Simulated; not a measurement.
Mulliken charges of CH$_{6}$FSi$_{2}$, SMILES `C[SiH](F)[SiH2]` radical from r2SCAN/def2-TZVPP (PBE0-D4/def2-TZVP geometry).

```
atom   x (Å)   y (Å)   z (Å)  charge (e)
  C1   0.077   1.466   0.241      -0.306
 Si2  -0.389  -0.285   0.666       0.569
  F3   0.264  -0.632   2.095      -0.334
 Si4   0.344  -1.879  -0.871       0.027
  H5  -0.394   1.763  -0.700       0.080
  H6  -0.260   2.149   1.025       0.085
  H7   1.158   1.570   0.130       0.084
  H8  -1.863  -0.419   0.809      -0.105
  H9  -0.587  -2.078  -2.016      -0.049
 H10   1.734  -1.706  -1.377      -0.051
```

Question: By hand: the dipole of these point charges (1 e Å = 4.8032 D).

Answer: Σ q r = (-0.144, 0.238, -0.292) e Å, of length 0.403 e Å = 1.94 D.

Question: How does the dipole of the full density compare? (Estimate.)

Answer: The calculation gave: (-0.046, 0.236, -0.226) e Å, 1.58 D; the point charges give 1.23 times that, at 15° from its direction.

Point charges leave out the atoms' own dipoles, such as those of lone pairs, and Mulliken's split depends on the basis, so the two needn't agree.

Wall times of runs on this molecule (10 atoms): PBE0-D4/def2-TZVPP single point, 3.4 s; PBE0-D4/def2-TZVP relaxation, 36 s; PBE0-D4/def2-TZVP vibrational analysis, 1.7 min. They ran on 4 threads of AMD EPYC 7B13. The hosts were shared, so the times are rough. The program was a development build.
